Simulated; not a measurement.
Results of a calculation; reference values are marked as such.
Species: neutral livermorium. Configuration: [Rn] 5f14 6d10 7s2 7p4 (a chosen configuration; the ground configuration is not known). Level of theory: Dirac Kohn-Sham, PBE, spin-unpolarised, spherical densities, point nucleus; open shells fill j = l - 1/2 first (a radial shooting solver on a logarithmic mesh with Libxc functionals).

Unscreened Slater integrals over Kohn-Sham orbitals (eV). Large and small components are both included.

integral           value
F0(7p3/2,7p3/2)   7.1131
F2(7p3/2,7p3/2)   3.7598
F0(7p3/2,7p1/2)   8.2400
G2(7p3/2,7p1/2)   3.3804
F0(7p3/2,7s1/2)   8.6071
G1(7p3/2,7s1/2)   3.1457
F0(7p3/2,6d5/2)   8.9490
F2(7p3/2,6d5/2)   2.6994
G1(7p3/2,6d5/2)   1.0105
G3(7p3/2,6d5/2)  0.83382
F0(7p1/2,7p1/2)   10.395
F0(7p1/2,7s1/2)   11.278
G1(7p1/2,7s1/2)   7.4807
F0(7p1/2,6d5/2)   12.249
G3(7p1/2,6d5/2)   2.8145
F0(7s1/2,7s1/2)   12.487
F0(7s1/2,6d5/2)   13.981
G2(7s1/2,6d5/2)   5.0281
F0(6d5/2,6d5/2)   16.805
F2(6d5/2,6d5/2)   9.0068
F4(6d5/2,6d5/2)   6.0893

Timing: the calculation behind this took 2.9 s of wall time on one thread (processor not recorded).
